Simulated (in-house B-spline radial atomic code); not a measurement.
How numerical settings move a run on Ts, [Rn] 5f14 6d10 7s2 7p5. Computed with a B-spline radial code for spherical atoms: Dirac-Kohn-Sham LDA VWN5, spherical fractional occupations, Fermi nucleus of rms radius 6.1289 fm.

Command:
```bash
python run_scf.py task.json out
```
Settings of the sound reference run:
```
Z                117
electrons        117
configuration    [Rn] 5f14 6d10 7s2 7p5
hamiltonian      dirac
method           lda,vwn
spin_polarised   False
nucleus          fermi
rms_radius       6.128898
mass_number      294
atomic_mass      294.2108
speed_of_light   137.036
knot_spacing     0.22
spline_order     8
gauss_points     12
box_radius       50
max_iterations   70
damping          0.5
damped_steps     3
diis_vectors     10
tolerance        1e-08
start            Thomas-Fermi
```

Run time, properties included: 3.2 s on 1 thread of Arm Neoverse N1, with other jobs on the host.

It converges in 10 iterations to -53500.433393 hartree, with 7p3/2 at -4.99044 eV. The other runs change the listed settings, some to values that make no sense; their results aren't properties of the atom or ion. Radii are in bohr (the nuclear one in fm), a minus after a letter asks for a j subshell, and «unchanged» means within 1e-8 hartree. The run stops when the residual is below 10 × tolerance × max(1, Z/10), or a noise floor if that is larger, and the energy moves by less than 1e-8 × √|E| hartree; so very loose and very tight tolerances often act alike.

```tsv
changed settings	outcome
knot_spacing = 1	converged in 9 iterations, energy +2.21e+03 hartree from the reference, 7p3/2 level -1.9e+00 eV (the program warns: 5s1/2 reaches the box edge; 5p3/2 reaches the box edge)
diis_vectors = 4	converged in 11 iterations, energy unchanged, 7p3/2 level +6.7e-05 eV
method = r2scan	stopped with error: meta-GGAs are not served with the Dirac Hamiltonian
knot_spacing = 0.55	converged in 11 iterations, energy +1.65e+01 hartree from the reference, 7p3/2 level -3.3e-02 eV
knot_spacing = 2	converged in 9 iterations, energy +1.33e+04 hartree from the reference, 7p3/2 level -8.5e+00 eV (the program warns: 7p3/2 reaches the box edge; 3s1/2 reaches the box edge)
damped_steps = 1	converged in 9 iterations, energy unchanged, 7p3/2 level +7.0e-05 eV
first_knot = 8.55e-07, max_iterations = 75, damped_steps = 30	converged in 17 iterations, energy +2.34e-05 hartree from the reference, 7p3/2 level +5.7e-05 eV
electrons = 125, configuration = [Rn] 5f14 6d10 7s2 7p5 9s2 9p6, max_iterations = 75	converged in 27 iterations to -53499.6666 hartree, a different physical problem (warning: 7p3/2 has a positive eigenvalue: unbound, held by the box)
knot_spacing = 0.4	converged in 11 iterations, energy +1.43e-01 hartree from the reference, 7p3/2 level +3.3e-04 eV
diis_vectors = 1	not converged after 70 iterations, last residual 4.8e+00, last energy +1.40e+03 hartree from the reference
damped_steps = 8	converged in 12 iterations, energy unchanged, 7p3/2 level +5.8e-05 eV
knot_spacing = 0.55, spline_order = 7, gauss_points = 6, max_iterations = 60, tolerance = 0.01	converged in 8 iterations, energy +1.39e+01 hartree from the reference, 7p3/2 level +5.9e-02 eV
gauss_points = 8, max_iterations = 60, damping = 0.2	converged in 10 iterations, energy unchanged, 7p3/2 level +5.3e-05 eV
knot_spacing = 0.75	converged in 9 iterations, energy +4.61e+02 hartree from the reference, 7p3/2 level -2.1e+00 eV (the program warns: 6s1/2 reaches the box edge; 6p1/2 reaches the box edge)
knot_spacing = 0.15	converged in 10 iterations, energy -1.28e-06 hartree from the reference, 7p3/2 level -3.5e-07 eV
gauss_points = 8, box_radius = 15, max_iterations = 75, damping = 0, diis_vectors = 2	converged in 14 iterations, energy +1.28e-06 hartree from the reference, 7p3/2 level +2.3e-04 eV (the program warns: 7p3/2 reaches the box edge)
```

(1) What happens with diis_vectors = 2?

(2) What happens with damped_steps = 0?

(3) What happens with electrons = 119, configuration = [Rn] 5f14 6d10 7s2 7p7, max_iterations = 60?

(4) What happens with knot_spacing = 1.4?

Answers

(1) Converged in 15 iterations, energy unchanged, 7p3/2 level +3.9e-05 eV.

(2) Converged in 9 iterations, energy unchanged, 7p3/2 level +5.6e-05 eV.

(3) Stopped with error: shell 7p holds at most 6 electrons.

(4) Converged in 9 iterations, energy +3.47e+03 hartree from the reference, 7p3/2 level -5.3e+00 eV (the program warns: 4s1/2 reaches the box edge; 4p1/2 reaches the box edge).
